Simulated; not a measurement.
Dispersion coefficients C6 (hartree bohr^6) between ground-configuration atoms and ions, from the Casimir-Polder integral (3/pi) of alpha_A(iw) alpha_B(iw). Calculated with a radial shooting solver on a logarithmic mesh with Libxc functionals: scalar-relativistic Kohn-Sham, LDA (Slater exchange, Perdew-Wang correlation), spin-polarised, spherical densities, finite nucleus; open shells are filled with parallel spins first (spin-orbit coupling, left out, can overturn this in heavy ions); Fermi nuclear charge, rms radius of each element as measured or else 0.836 A^(1/3) + 0.57 fm. Response by self-consistent Sternheimer equations with the Hartree and adiabatic LDA kernel, the relativistic mass of each level held fixed and spin-orbit coupling left out. For heavy and open-shell atoms this level of theory can miss by tens of per cent.

C6     Cd3+   Cl3+     Kr   Cf2+     Eu    Te+
Cd3+  17.27
Cl3+  13.46  11.59
Kr    44.42  39.91  140.9
Cf2+  36.83  30.13  102.2  80.73
Eu    126.4  127.0  489.4  323.5   2613
Te+   50.61  45.73  162.6  117.2  583.5  188.3

Static polarisabilities (bohr^3): Cd3+ ([Kr] 4d9) 3.840, Cl3+ ([Ne] 3s2 3p2) 4.300, Kr ([Kr]) 18.08, Cf2+ ([Rn] 5f10) 11.34, Eu ([Xe] 4f7 6s2) 168.0, Te+ ([Kr] 4d10 5s2 5p3) 22.23. The combination rule 2 Ca Cb / ((alpha_b/alpha_a) Ca + (alpha_a/alpha_b) Cb) gives 35.60 for Cf2+-Cd3+, against 36.83 from the integral.

Timing: 6 timed runs behind this took 0.4 to 2 s of wall time each (median 1.1 s), on one thread (processor not recorded).
